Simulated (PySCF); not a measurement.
Method: PBE-D3(BJ)/def2-TZVP // PBE0-D3(BJ)/def2-SVP run with PySCF. Isolated molecules, 0 K electronic values unless said otherwise. One relaxed conformer stands for a flexible species; it need not be the lowest. Excitations are Tamm–Dancoff values on a coarser integration grid. The basis has no diffuse functions, so Rydberg states are missing or too high.

Reference species (SMILES): `c12c(c(C#C)ccc2)sc(c1)B` (neutral, multiplicity 1).

The S1 excitation (TDA) is 2.94 eV and the S1–T1 gap (TDA) is 0.70 eV. The HOMO–LUMO gap is 2.48 eV. The LUMO comes out as -3.22 eV.

Changed species: `Bc1cc2ccsc2cc1C#C`.

Task: Give the shifts of the S1 excitation (TDA), S1–T1 gap (TDA), HOMO–LUMO gap and LUMO.

Result: the S1 excitation (TDA) increases by 0.10 eV, to 3.04 eV; the S1–T1 gap (TDA) falls by 0.23 eV, to 0.47 eV; the HOMO–LUMO gap goes up by 0.24 eV, to 2.72 eV; the LUMO goes up by 0.29 eV, to -2.93 eV.
